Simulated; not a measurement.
The bohrium ion Bh11+, 96 electrons, occupied as [Hg] 5f(5/2: 5, 7/2: 8) 6p(1/2: 2, 3/2: 1) (not the ground configuration). All-electron calculation, Dirac Kohn-Sham, relativistic LDA (MacDonald-Vosko exchange, VWN5 correlation), spin-unpolarised, spherical densities, finite nucleus; Fermi nuclear charge, rms radius 5.97 fm (estimated from 0.836 A^(1/3) + 0.57 fm). Program: a radial shooting solver on a logarithmic mesh with Libxc functionals.

Radial electron density D(r) = 4 pi r^2 rho(r):

```
   r/bohr * D(r) (the largest magnitude, 215, reaches the edge; | marks zero)
0.0006267 |       *
0.0007237 |         *
0.0008291 |          *
0.0009576 |            *
 0.001106 |              *
 0.001277 |                 *
 0.001475 |                    *
 0.001703 |                       *
 0.001967 |                          *
 0.002272 |                             *
 0.002603 |                                *
 0.003006 |                                    *
 0.003472 |                                       *
 0.004009 |                                          *
  0.00463 |                                            *
 0.005348 |                                             *
 0.006176 |                                              *
 0.007132 |                                              *
 0.008171 |                                             *
 0.009437 |                                           *
   0.0109 |                                         *
  0.01259 |                                        *
  0.01454 |                                       *
  0.01679 |                                        *
  0.01939 |                                          *
  0.02239 |                                              *
  0.02565 |                                                  *
  0.02963 |                                                     *
  0.03421 |                                                      *
  0.03951 |                                                    *
  0.04563 |                                                *
   0.0527 |                                             *
  0.06086 |                                            *
  0.07029 |                                               *
  0.08053 |                                                   *
    0.093 |                                                      *
   0.1074 |                                                    *
    0.124 |                                              *
   0.1433 |                                       *
   0.1654 |                                    *
   0.1911 |                                      *
   0.2207 |                                         *
   0.2528 |                                        *
    0.292 |                                *
   0.3372 |                       *
   0.3894 |                 *
   0.4497 |               *
   0.5194 |               *
   0.5998 |               *
   0.6927 |             *
   0.7936 |          *
   0.9166 |       *
    1.059 |    *
    1.222 |  *
    1.412 |*
     1.63 |*
    1.883 *
    2.175 *
    2.491 *
    2.877 *
    3.323 *
```

D(r) has 5 maxima, at r = 0.00638, 0.0334, 0.0960, 0.228, 0.524 bohr, and minima at 0.0145, 0.0589, 0.165, 0.461 bohr, inside which lie 2.19, 10.69, 30.32, 63.90 electrons.

The calculation behind this took 0.21 s of wall time on one thread (processor not recorded).
